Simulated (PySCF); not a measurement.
Someone meant to run CCSD/3-21G run with PySCF on sulfur difluoride (F2S), singlet, at a GFN2-xTB geometry.

Here is a job for PySCF.
```python
from pyscf import gto, scf, cc

mol = gto.Mole()
mol.atom = '''
    F    -1.222614   -0.516354   -0.002996
    S    -0.004266    0.570466   -0.006564
    F     1.230198   -0.497808    0.014666
'''
mol.basis = '3-21g'
mol.charge = 0
mol.spin = 0
mol.verbose = 3
mol.build()

mf = scf.RHF(mol)
mf.kernel()

mycc = cc.CCSD(mf, frozen=14)
mycc.kernel()
print('E(CCSD) = %.10f' % mycc.e_tot)
```

It wrote (shortened):

```
converged SCF energy = -593.283495677151
E(CCSD) = -593.3310765180767  E_corr = -0.04758084092556768
E(CCSD) = -593.3310765181
```

Question: Diagnose this run.

Answer: frozen counts orbitals, not electrons: 14 is the number of core electrons, and passing it freezes 14 of the 17 occupied orbitals, most of the valence among them. The run ends without an error, but with the wrong result: -593.33108 Eh against -593.59238 Eh for the correct input (164.0 kcal/mol). Mend: give the number of core orbitals, or none as in the mended run.
```diff
-mycc = cc.CCSD(mf, frozen=14)
+mycc = cc.CCSD(mf)
 mycc.kernel()
```
